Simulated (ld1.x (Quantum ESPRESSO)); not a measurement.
**Reading a pseudo-wave (radon (Rn))**

Columns: radius, all-electron u(r) and pseudo u(r) of the 6s shell (level -22.17 eV) of radon in the configuration [Xe] 4f14 5d10 6s2 6p6; LDA (PZ), scalar-relativistic, TM scheme, ld1.x (Quantum ESPRESSO) 7.5.

```json
{"r (bohr)": "0.111", "all-electron": "0.2135", "pseudo": "-0.0175"}
{"r (bohr)": "0.222", "all-electron": "-0.1995", "pseudo": "-0.0371"}
{"r (bohr)": "0.333", "all-electron": "-0.2328", "pseudo": "-0.0610"}
{"r (bohr)": "0.444", "all-electron": "0.1500", "pseudo": "-0.0919"}
{"r (bohr)": "0.555", "all-electron": "0.4219", "pseudo": "-0.1329"}
{"r (bohr)": "0.666", "all-electron": "0.4449", "pseudo": "-0.1872"}
{"r (bohr)": "0.777", "all-electron": "0.2839", "pseudo": "-0.2578"}
{"r (bohr)": "0.888", "all-electron": "0.0380", "pseudo": "-0.3457"}
{"r (bohr)": "0.999", "all-electron": "-0.2186", "pseudo": "-0.4486"}
{"r (bohr)": "1.110", "all-electron": "-0.4441", "pseudo": "-0.5597"}
{"r (bohr)": "1.221", "all-electron": "-0.6209", "pseudo": "-0.6679"}
{"r (bohr)": "1.332", "all-electron": "-0.7461", "pseudo": "-0.7604"}
{"r (bohr)": "1.443", "all-electron": "-0.8242", "pseudo": "-0.8270"}
{"r (bohr)": "1.554", "all-electron": "-0.8629", "pseudo": "-0.8631"}
{"r (bohr)": "1.665", "all-electron": "-0.8706", "pseudo": "-0.8706"}
{"r (bohr)": "1.776", "all-electron": "-0.8550", "pseudo": "-0.8550"}
{"r (bohr)": "1.887", "all-electron": "-0.8229", "pseudo": "-0.8229"}
{"r (bohr)": "1.998", "all-electron": "-0.7796", "pseudo": "-0.7796"}
{"r (bohr)": "2.109", "all-electron": "-0.7294", "pseudo": "-0.7294"}
{"r (bohr)": "2.220", "all-electron": "-0.6757", "pseudo": "-0.6757"}
{"r (bohr)": "2.331", "all-electron": "-0.6209", "pseudo": "-0.6209"}
{"r (bohr)": "2.442", "all-electron": "-0.5667", "pseudo": "-0.5667"}
{"r (bohr)": "2.553", "all-electron": "-0.5143", "pseudo": "-0.5143"}
{"r (bohr)": "2.664", "all-electron": "-0.4646", "pseudo": "-0.4646"}
{"r (bohr)": "2.775", "all-electron": "-0.4179", "pseudo": "-0.4179"}
{"r (bohr)": "2.886", "all-electron": "-0.3747", "pseudo": "-0.3747"}
```

Problem. How many radial nodes do the two functions have?

Solution. The all-electron 6s function has n − l − 1 = 5 (the table is too coarse to show those close to the nucleus); the pseudo-wave has 0, since the states of the same l below it are removed with the core.

Problem. At about which radius was the pseudo-wave matched?

Solution. 1.75 bohr. The columns agree to 0.0005 from 1.55 bohr on; several derivatives are matched, so the curves merge somewhat inside the radius.

Problem. Is the pseudo-wave norm-conserving?

Solution. Yes: the TM scheme keeps the norm inside the radius equal to the all-electron one, which fixes the energy derivative of the logarithmic derivative at the level.

The calculation behind this took 2.8 s on one thread (processor not recorded).
